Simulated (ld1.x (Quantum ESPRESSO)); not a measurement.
# PBE PAW dataset for boron (B), scalar-relativistic all-electron reference.

ld1.x (Quantum ESPRESSO) 7.5 input, shortened:

```
&input
   title='B', zed=5., rel=1, dft='PBE', iswitch=3,
   config='[He] 2s1 2p2'
 /
 &inputp
   pseudotype=3, lpaw=.true., tm=.true., lloc=-1, rcloc=1.98,
   nlcc=.true., new_core_ps=.true., rcore=1.55,
   which_augfun='PSQ', rmatch_augfun_nc=.true.
 /
4
2S  1  0   1.00   0.00  1.45  1.60  0.0
2S  1  0   0.00   0.30  1.45  1.60  0.0
2P  2  1   2.00   0.00  3.10  4.10  0.0
2P  2  1   0.00   0.80  3.10  4.10  0.0
 &test
   configts(1)='2s1 2p2'
 /
```

All-electron outer shells of the reference configuration (PBE, scalar-relativistic, ld1.x):

```json
{"shell": "1s", "level (eV)": "-181.74", "outermost node (bohr)": "–", "outermost maximum (bohr)": "0.21"}
{"shell": "2s", "level (eV)": "-9.92", "outermost node (bohr)": "0.46", "outermost maximum (bohr)": "1.52"}
{"shell": "2p", "level (eV)": "-4.06", "outermost node (bohr)": "–", "outermost maximum (bohr)": "1.55"}
```

Q: Does the generator finish with these settings?

A: Yes, a potential is produced and its reference levels are reproduced.

Q: Estimate the cutoffs (Ry, on a coarse ladder) from which the occupation-weighted sum of valence levels, in a spherical-Bessel basis at the reference potential, stays within 10 and 1 mRy of its value at 400 Ry.

A: 6 Ry and 6 Ry.

Q: Does the potential have ghost states?

A: No extra level below or beside the all-electron valence levels (s, p, d, f tested).

Q: Is the overlap operator S = 1 + Σ q|β⟩⟨β| positive definite (Bessel basis up to 400 Ry)?

A: Yes: its lowest eigenvalue is 0.55 (s channel).

Q: Tests: 2s2 2p1; 2s2 2p0; 2s1 2p0; 2s0 2p3; 2s2 2p0.5; 2s2 2p1.3; 2s1 2p1. Which has the largest error in its energy relative to the reference configuration, and how large is it?

A: 2s1 2p0, with -9.7 meV (all-electron minus pseudo) on +27.79 eV.

Run time: the run behind this took 2.5 s of wall time on one thread (processor not recorded).
